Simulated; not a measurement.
Species: Bk VIII. Configuration: [Rn] 5f4.

Calculated with a radial shooting solver on a logarithmic mesh with Libxc functionals: Dirac Kohn-Sham, PBEsol, spin-unpolarised, spherical densities, finite nucleus; open shells fill j = l - 1/2 first; Fermi nuclear charge, rms radius 5.82 fm (estimated from 0.836 A^(1/3) + 0.57 fm).

Energy parts (hartree):
| part | energy |
|---|---|
| total | -32180.4838 |
| kinetic | 40576.4475 |
| electron-nucleus | -83802.3574 |
| Hartree | 11562.2549 |
| exchange-correlation | -516.8288 |

Orbitals (lengths in bohr, moments of r in powers of bohr; <r^-3> diverges for s and p1/2):
| orbital | occ. | eigenvalue (hartree) | <r^-3> | <r^2> |
|---|---|---|---|---|
| 1s1/2 | 2 | -4842.221 | - | 0.0002250 |
| 2s1/2 | 2 | -926.2388 | - | 0.003284 |
| 2p1/2 | 2 | -896.1925 | - | 0.002230 |
| 2p3/2 | 4 | -712.6996 | 42890 | 0.003389 |
| 3s1/2 | 2 | -240.7080 | - | 0.02128 |
| 3p1/2 | 2 | -226.7147 | - | 0.01898 |
| 3p3/2 | 4 | -183.8541 | 10890 | 0.02504 |
| 3d3/2 | 4 | -161.6227 | 1949 | 0.01865 |
| 3d5/2 | 6 | -153.1984 | 1451 | 0.02025 |
| 4s1/2 | 2 | -66.07765 | - | 0.09755 |
| 4p1/2 | 2 | -59.61417 | - | 0.09651 |
| 4p3/2 | 4 | -48.13156 | 2961 | 0.1228 |
| 4d3/2 | 4 | -37.84457 | 503.4 | 0.1204 |
| 4d5/2 | 6 | -35.77248 | 364.1 | 0.1285 |
| 4f5/2 | 6 | -22.22614 | 92.97 | 0.1183 |
| 4f7/2 | 8 | -21.66171 | 86.38 | 0.1222 |
| 5s1/2 | 2 | -17.99644 | - | 0.4026 |
| 5p1/2 | 2 | -15.36515 | - | 0.4304 |
| 5p3/2 | 4 | -12.43573 | 754.8 | 0.5445 |
| 5d3/2 | 4 | -8.53898 | 110.6 | 0.6562 |
| 5d5/2 | 6 | -8.09152 | 79.00 | 0.7005 |
| 6s1/2 | 2 | -5.41265 | - | 1.713 |
| 6p1/2 | 2 | -4.53654 | - | 1.990 |
| 6p3/2 | 4 | -3.90726 | 161.6 | 2.507 |
| 5f5/2 | 4 | -3.76058 | 12.65 | 1.174 |
| 5f7/2 | 0 | -3.68646 | 11.64 | 1.214 |
| 6d3/2 | 0 | -2.75390 | 19.78 | 3.604 |
| 6d5/2 | 0 | -2.67375 | 14.29 | 3.810 |
| 7s1/2 | 0 | -2.37238 | - | 6.369 |

The highest occupied level is 5f5/2 at -102.33 eV. The electron density at the nucleus is 9.44e+06 e/bohr^3. Summed over all electrons, <r^2> = 37.02 bohr^2, which gives a Langevin (diamagnetic) susceptibility term of -29.3 x 10^-6 cm^3/mol. The density falls to 0.001 e/bohr^3 at r = 2.94 bohr.

Cost: the calculation behind this took 0.14 s on one thread (processor not recorded).
